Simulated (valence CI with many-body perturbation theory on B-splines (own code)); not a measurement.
The numbers below are computed, except where a source is named.
# From CI to CI+MBPT in Md60+

Method: valence CI with perturbative core correlation (CI+MBPT): five valence electrons over a frozen Dirac-Fock core [Kr], radial functions for each j: 7 s, 7 p, 8 d, 6 f, 4 g, 1 h, with the one-electron correlation potential Σ1 (screened to all orders), the two-electron term Σ2, the three-electron term Σ3, Breit, model QED; selected single and double excitations, second order for the rest (own B-spline code, finite nucleus).

The last digits are not significant, and no measured levels were compared; by estimate large intervals hold to a few tenths of a per cent, small ones and those within an open d or f shell to about a per cent. The list stops below the first excitations out of the core. Only levels of the ground parity were solved; by the run's estimate the other parity begins above the list, which can be wrong where configurations are misplaced.

Each rung adds one term. CI alone is the Dirac-Coulomb CI over the frozen core; QED comes last and gives the full result, which names the levels. Energies are above (4d3/2^4 4d5/2) J=5/2 on the same rung, in cm⁻¹.

Levels are named by their leading jj configuration (3d3/2^4 stands for four electrons in 3d with j = 3/2), which in mixed levels can hold well under half, so a name can repeat and another be missing. Letters in brackets count levels of one name in rising energy.

```tsv
Level	CI alone	Σ1	Σ2	Σ3	Breit	QED	Full
(4d3/2^3 4d5/2^2) J=5/2 [a]	686108	+1843	+3319	+927	-11454	+1691	682434
(4d3/2^3 4d5/2^2) J=7/2 [a]	745686	+1851	+952	-95	-13090	+1684	736988
(4d3/2^3 4d5/2^2) J=3/2 [a]	751505	+1845	+2620	-407	-11025	+1678	746216
(4d3/2^3 4d5/2^2) J=11/2	762222	+1867	-940	-231	-16664	+1678	747933
(4d3/2^3 4d5/2^2) J=9/2	785770	+1869	-919	-488	-14625	+1689	773297
(4d3/2^3 4d5/2^2) J=5/2 [b]	802699	+1867	+102	-714	-12993	+1692	792653
(4d3/2^3 4d5/2^2) J=7/2 [b]	823816	+1873	-1215	-1467	-13323	+1687	811370
(4d3/2^3 4d5/2^2) J=1/2	824954	+1883	+486	-1086	-11562	+1702	816378
(4d3/2^3 4d5/2^2) J=3/2 [b]	912377	+1882	+1732	-2287	-10743	+1700	904661
(4d3/2^2 4d5/2^3) J=5/2 [a]	1421200	+3674	+6261	+537	-22797	+3369	1412240
(4d3/2^2 4d5/2^3) J=7/2 [a]	1472110	+3696	+3621	-147	-24673	+3373	1457970
(4d3/2^2 4d5/2^3) J=11/2	1483210	+3712	+1772	-118	-28050	+3368	1463890
(4d3/2^2 4d5/2^3) J=9/2 [a]	1488800	+3703	+2495	-376	-26587	+3373	1471410
(4d3/2^2 4d5/2^3) J=13/2	1517050	+3727	-137	-623	-30950	+3369	1492440
(4d3/2^2 4d5/2^3) J=1/2 [a]	1504440	+3700	+4013	-692	-22257	+3369	1492570
(4d3/2^2 4d5/2^3) J=3/2 [a]	1511510	+3680	+7139	-1091	-22558	+3368	1502050
(4d3/2^2 4d5/2^3) J=5/2 [b]	1520430	+3702	+3408	-1048	-24349	+3374	1505510
(4d3/2^2 4d5/2^3) J=9/2 [b]	1550960	+3698	+4097	-1308	-25970	+3376	1534860
(4d3/2^2 4d5/2^3) J=7/2 [b]	1564900	+3717	+1319	-1744	-26432	+3373	1545140
(4d3/2^2 4d5/2^3) J=3/2 [b]	1569920	+3702	+2060	-2338	-24548	+3362	1552160
(4d3/2^2 4d5/2^3) J=5/2 [c]	1565240	+3696	+4911	-1631	-22983	+3374	1552600
(4d3/2^2 4d5/2^3) J=1/2 [b]	1597410	+3693	+4572	-2446	-22702	+3367	1583890
(4d3/2^2 4d5/2^3) J=7/2 [c]	1605010	+3708	+3414	-2378	-25248	+3374	1587880
(4d3/2^2 4d5/2^3) J=9/2 [c]	1649910	+3721	+801	-2462	-25850	+3379	1629500
(4d3/2^2 4d5/2^3) J=3/2 [c]	1715080	+3717	+288	-3425	-22474	+3370	1696550
(4d3/2^2 4d5/2^3) J=5/2 [d]	1739010	+3718	+1647	-3696	-22563	+3384	1721500
```

The middle columns are the shifts that each term adds.

(1) How does the ionisation energy move along the ladder, and which term matters most?

Answers

(1) CI alone 3923.7, + Σ1 3926.7, + Σ2 3930.7, + Σ3 3930.6, + Breit 3928.3, + QED 3928.3 eV. The largest step is Σ2, 4.0 eV. NIST lists 3926 ± 10 eV (theoretical).

Run time: the calculation behind this took 2.7 min on one thread of Intel Xeon 6975P-C (Granite Rapids). The host was shared with other jobs, which can slow a run.
